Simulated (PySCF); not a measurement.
Isomers of C8H6ClN.

All values: PBE0/pcSseg-1 (PySCF) at GFN2-xTB geometries, gas phase, one conformer each.

(1) Rank by the lowest IAO charge on any atom, lowest value first.
A. `N#C[C@@]12C=C[C@@H](C1)C(Cl)=C2`
B. `[CH2:1]=[C:2]=[C:3]=[CH:4][n:5]1[cH:6][cH:7][cH:8][c:9]1[Cl:10]` with C3–C4–N5–C6 0°
C. `[CH:1]#[C:2][CH2:3][c:4]1[cH:5][cH:6][n:7][cH:8][c:9]1[Cl:10]` with C2–C3–C4–C5 -103°
D. `[C@H]1([C@@H]2C[C@]1([C@@H]2C#N)Cl)C#C`

(2) Rank by the lowest Hirshfeld charge on any atom, highest value first.
A. `c1cc2n(ccc2)cc1Cl`
B. `N#C[C@@]12C=C[C@@H](C1)C(Cl)=C2`
C. `[CH:1]#[C:2][CH2:3][c:4]1[cH:5][cH:6][n:7][cH:8][c:9]1[Cl:10]` with C2–C3–C4–C5 -103°

(3) Rank by LUMO energy, highest first.
A. `C#C[C@@H]1[C@@H]2C[C@@]1(Cl)[C@@H]2C#N`
B. `[CH2:1]=[C:2]=[C:3]=[CH:4][n:5]1[cH:6][cH:7][cH:8][c:9]1[Cl:10]` with C3–C4–N5–C6 0°
C. `N#C[C@@]12C=C[C@@H](C1)C(Cl)=C2`
D. `c1cc(Cl)cn2cccc21`

## Answers

(1) B (-0.349 e), C (-0.279 e), D (-0.260 e), A (-0.239 e).

(2) A (-0.103 e), C (-0.156 e), B (-0.222 e).

(3) A (-0.11 eV), D (-1.09 eV), C (-1.23 eV), B (-1.89 eV).

All values together:

```csv
SMILES,μ (D),HOMO (eV),LUMO (eV),lowest IAO charge (e),highest IAO charge (e),lowest Hirshfeld charge (e),highest Hirshfeld charge (e)
C#CCc1ccncc1Cl,2.12,-7.57,-1.13,-0.279 (C),+0.203 (H),-0.156 (N),+0.093 (H)
Clc1ccc2cccn2c1,0.89,-5.78,-1.09,-0.238 (C),+0.176 (H),-0.103 (C),+0.063 (H)
C#C[C@@H]1[C@@H]2C[C@@]1(Cl)[C@@H]2C#N,4.38,-8.17,-0.11,-0.260 (C),+0.207 (H),-0.212 (N),+0.097 (H)
N#C[C@@]12C=C[C@@H](C1)C(Cl)=C2,3.51,-7.14,-1.23,-0.239 (N),+0.177 (H),-0.222 (N),+0.084 (C)
C=C=C=Cn1cccc1Cl,1.19,-6.45,-1.89,-0.349 (C),+0.187 (H),-0.097 (C),+0.062 (H)
```

Conformers: `[CH:1]#[C:2][CH2:3][c:4]1[cH:5][cH:6][n:7][cH:8][c:9]1[Cl:10]` with C2–C3–C4–C5 -103°; `[CH2:1]=[C:2]=[C:3]=[CH:4][n:5]1[cH:6][cH:7][cH:8][c:9]1[Cl:10]` with C3–C4–N5–C6 0°.

Run times: 5 timed runs behind this (PBE0/pcSseg-1 NMR shielding; inputs of 16 atoms) took 47 to 66 s of wall time each (median 56 s), on one thread of Intel Xeon (where recorded). Some hosts were shared, so the times are rough.
